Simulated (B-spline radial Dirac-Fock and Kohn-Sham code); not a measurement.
Method: Dirac-Fock (average of configuration) total-energy differences with a finite nucleus, the Breit interaction including its frequency dependence, and self-energy and vacuum-polarisation corrections. Computed with a radial B-spline solver. Correlation and solid-state effects are left out.

Q: Identify the element and charge state from the binding energies below (tabulated ground configuration; the least bound level is included).

| level | binding energy (eV) |
| --- | --- |
| 1s | 117939.3 |
| 3s | 7849.2 |
| 3p1/2 | 7486.6 |
| 3p3/2 | 6588.3 |
| 4p1/2 | 3314.6 |
| 4p3/2 | 3032.1 |
| 4d | 2743.7 |

A: U⁴⁸⁺: Z = 92 with 44 electrons, [Kr] 4d8. The hydrogen-like estimate √(E/Ry) = 93.1 for the K level lies 1.1 above Z (screening lowers it, relativity raises it); the outermost level, at 2743.7 eV, points to the charge.

Q: An atom or ion in its tabulated ground configuration has these computed binding energies (the last is its least bound level). Which is it?

| level | binding energy (eV) |
| --- | --- |
| 1s | 16146.2 |
| 2s | 2263.4 |
| 2p1/2 | 2049.5 |
| 3d3/2 | 175.1 |
| 3d5/2 | 173.4 |
| 4s | 78.74 |
| 4p | 56.22 |

A: Sr³⁺: Z = 38 with 35 electrons, [Ar] 3d10 4s2 4p5. The hydrogen-like estimate √(E/Ry) = 34.4 for the K level lies 3.6 below Z; the outermost level, at 56.22 eV, points to the charge.

Q: An atom or ion in its tabulated ground configuration has these computed binding energies (the last is its least bound level). Which is it?

| level | binding energy (eV) |
| --- | --- |
| 1s | 36467.4 |
| 2p1/2 | 5844.0 |
| 2p3/2 | 5495.9 |
| 3d5/2 | 1187.8 |
| 4p1/2 | 581.9 |
| 4p3/2 | 564.8 |
| 4d | 474.1 |

A: Cs¹⁸⁺: Z = 55 with 37 electrons, [Kr] 4d1. The hydrogen-like estimate √(E/Ry) = 51.8 for the K level lies 3.2 below Z (screening lowers it, relativity raises it); the outermost level, at 474.1 eV, points to the charge.

Q: An atom or ion in its tabulated ground configuration has these computed binding energies (the last is its least bound level). Which is it?

```csv
level,binding energy (eV)
K,19042.7
L2,2523.7
M2,438.5
M4,263.9
N1,116.7
N2,87.98
"N4,5",49.37
```

A: Nb⁴⁺: Z = 41 with 37 electrons, [Kr] 4d1. The hydrogen-like estimate √(E/Ry) = 37.4 for the K level lies 3.6 below Z (screening lowers it, relativity raises it); the outermost level, at 49.37 eV, points to the charge.

Q: An atom or ion in its tabulated ground configuration has these computed binding energies (the last is its least bound level). Which is it?

```csv
level,binding energy (eV)
K,74004.4
M1,3193.4
M2,2933.0
M3,2598.8
N1,798.1
N4,429.1
O3,166.8
```

A: Os⁸⁺: Z = 76 with 68 electrons, [Xe] 4f14. The hydrogen-like estimate √(E/Ry) = 73.8 for the K level lies 2.2 below Z (screening lowers it, relativity raises it); the outermost level, at 166.8 eV, points to the charge.
